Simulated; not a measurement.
The numbers below are computed, except where a source is named.
Question: Ionisation ladder of francium, from Fr XLV to Fr LXVI. Each ion is in the ground configuration listed by NIST, and IE = E(next ion) - E(this ion). Code: a radial shooting solver on a logarithmic mesh with Libxc functionals. Model: scalar-relativistic Kohn-Sham, exchange-only LDA, spin-polarised, spherical densities, point nucleus; open shells are filled with parallel spins first (spin-orbit coupling, left out, can overturn this in heavy ions).

species        configuration  IE, Delta-SCF (eV)  -e(HOMO) (eV)     HOMO  <r> HOMO (bohr)
Fr XLV              [Kr] 4d7              2328.7         2297.6  4d down            0.340
Fr XLVI             [Kr] 4d6              2394.3         2363.0  4d down            0.338
Fr XLVII            [Kr] 4d5              2477.2         2445.0    4d up            0.336
Fr XLVIII           [Kr] 4d4              2544.9         2512.6    4d up            0.334
Fr XLIX             [Kr] 4d3              2613.1         2580.5    4d up            0.332
Fr L                [Kr] 4d2              2681.6         2648.9    4d up            0.330
Fr LI               [Kr] 4d1              2750.4         2717.5    4d up            0.328
Fr LII                  [Kr]              3110.9         3079.2       4p            0.329
Fr LIII    [Ar] 3d10 4s2 4p5              3178.6         3147.0  4p down            0.328
Fr LIV     [Ar] 3d10 4s2 4p4                   ?         3214.3  4p down            0.326
Fr LV      [Ar] 3d10 4s2 4p3              3331.1         3298.5    4p up            0.325
Fr LVI     [Ar] 3d10 4s2 4p2                   ?         3367.9    4p up            0.323
Fr LVII    [Ar] 3d10 4s2 4p1              3468.5         3436.7    4p up            0.322
Fr LVIII       [Ar] 3d10 4s2              3845.2         3813.8       4s            0.310
Fr LIX         [Ar] 3d10 4s1              3923.5         3891.9    4s up            0.309
Fr LX              [Ar] 3d10              6422.8         6348.5       3d            0.143
Fr LXI              [Ar] 3d9                   ?         6505.2  3d down            0.143
Fr LXII             [Ar] 3d8              6738.2         6663.0  3d down            0.142
Fr LXIII            [Ar] 3d7              6897.2         6821.6  3d down            0.141
Fr LXIV             [Ar] 3d6                   ?         6980.9  3d down            0.140
Fr LXV              [Ar] 3d5              7262.3         7183.9    3d up            0.139
Fr LXVI             [Ar] 3d4              7427.7         7348.8    3d up            0.138

Estimate the withheld Delta-SCF values.

Answer: Fr LIV: 3245.3 eV (NIST 3190); Fr LVI: 3400.2 eV (NIST 3556); Fr LXI: 6580.1 eV (NIST 6516); Fr LXIV: 7056.7 eV (NIST 7013).

Time and hardware: 23 timed runs behind this took 0.13 to 0.22 s of wall time each (median 0.18 s), on one thread (processor not recorded).
